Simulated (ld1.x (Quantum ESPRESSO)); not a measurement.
Building the PAW potential for N (Z = 7) (LDA (PZ), non-relativistic).

- Element: nitrogen (N)
- Generator: ld1.x (Quantum ESPRESSO) 7.5
- Type: PAW
- Functional: LDA (PZ)
- Relativity: non-relativistic
- Frozen core: [He]
- Valence charge: 5
- Reference configuration: 2s2 2p3
- Partial waves: 2s (bound): rcut 0.70, rcutus 0.95 bohr; 2s channel at 3.6 Ry: rcut 0.70, rcutus 0.95 bohr; 2p (bound): rcut 1.30, rcutus 1.50 bohr; 2p channel at 1.2 Ry: rcut 1.30, rcutus 1.50 bohr
- Local potential: all-electron potential smoothed inside 1.35 bohr (lloc = -1)
- Core correction: Bessel-smoothed model core, default radius (core density twice the valence density)
- Augmentation charge: PSQ, inside the norm-conserving radii

All-electron outer shells of the reference configuration (LDA (PZ), non-relativistic, ld1.x):

```csv
shell,level (eV),outermost node (bohr),outermost maximum (bohr)
2s,-18.40,0.32,1.02
2p,-7.25,–,0.97
```

Calculated quality:

| Quantity | Value |
| --- | --- |
| Cutoffs needed | 30 Ry and 50 Ry (the cutoffs (Ry, on a coarse ladder) from which the occupation-weighted sum of valence levels, in a spherical-Bessel basis at the reference potential, stays within 10 and 1 mRy of its value at 400 Ry) |
| Ghost test | no extra level below or beside the all-electron valence levels (s, p, d, f tested) (spherical-Bessel basis up to 400 Ry, 20 bohr box) |
| Configuration tests | test run stopped at test 4 of 9 (negative rho) |
| Lowest eigenvalue of the overlap operator | 0.45 (s channel) |
| Density cutoff estimated by the generator | 367 Ry |

Generation and tests took about 1.3 s on one core of a shared server CPU.
